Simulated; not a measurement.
The numbers below are computed, except where a source is named.
Dispersion coefficients C6 (hartree bohr^6) between ground-configuration atoms and ions, from the Casimir-Polder integral (3/pi) of alpha_A(iw) alpha_B(iw). Code: a radial shooting solver on a logarithmic mesh with Libxc functionals. Model: scalar-relativistic Kohn-Sham, LB94 model potential, spin-polarised, spherical densities, finite nucleus; open shells are filled with parallel spins first (spin-orbit coupling, left out, can overturn this in heavy ions); Fermi nuclear charge, rms radius of each element as measured or else 0.836 A^(1/3) + 0.57 fm. Response by self-consistent Sternheimer equations with the Hartree and adiabatic LDA kernel, the relativistic mass of each level held fixed and spin-orbit coupling left out. For heavy and open-shell atoms this level of theory can miss by tens of per cent.

| C6 | Rn | Rn+ | Rn2+ | Rn3+ | Rn4+ | Rn5+ | Rn6+ |
|---|---|---|---|---|---|---|---|
| Rn | 396.7 |  |  |  |  |  |  |
| Rn+ | 290.9 | 215.7 |  |  |  |  |  |
| Rn2+ | 220.7 | 165.0 | 127.2 |  |  |  |  |
| Rn3+ | 171.9 | 129.4 | 100.3 | 79.59 |  |  |  |
| Rn4+ | 132.1 | 100.2 | 78.18 | 62.35 | 49.13 |  |  |
| Rn5+ | 102.1 | 77.94 | 61.16 | 49.04 | 38.86 | 30.91 |  |
| Rn6+ | 79.69 | 61.22 | 48.30 | 38.92 | 31.01 | 24.80 | 20.00 |

Static polarisabilities (bohr^3): Rn ([Rn]) 32.80, Rn+ ([Hg] 6p5) 21.44, Rn2+ ([Hg] 6p4) 15.00, Rn3+ ([Hg] 6p3) 11.00, Rn4+ ([Hg] 6p2) 7.973, Rn5+ ([Hg] 6p1) 5.851, Rn6+ ([Hg]) 4.381. The combination rule 2 Ca Cb / ((alpha_b/alpha_a) Ca + (alpha_a/alpha_b) Cb) gives 170.5 for Rn-Rn3+, against 171.9 from the integral.

Timing: 7 timed runs behind this took 1.5 to 4.3 s of wall time each (median 1.6 s), on one thread (processor not recorded).
